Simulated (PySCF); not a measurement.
## At²⁺: excitation energy

At²⁺ [Xe] 4f14 5d10 6s2 6p3 (4S) → At²⁺ [Xe] 4f14 5d10 6s1 6p4 (4P), as a difference of total energies. Computed with PySCF 2.14 in x2c-TZVPPall with one added diffuse shell each of s, p, d, f type (12s8p7d4f, 99 functions), with the spin-free X2C one-electron Hamiltonian (Gaussian nucleus). The calculations carry no spin-orbit coupling.

```
 method  excitation energy (cm⁻¹)
    UHF                    110070
  TPSSh                    112260
wB97M-V                    111820
LC-wPBE                    113250
```

Spin-orbit coupling is strong in these open shells (close to jj coupling). The scalar numbers leave it out and a first-order estimate fails, so it can dominate the gap to the real levels.
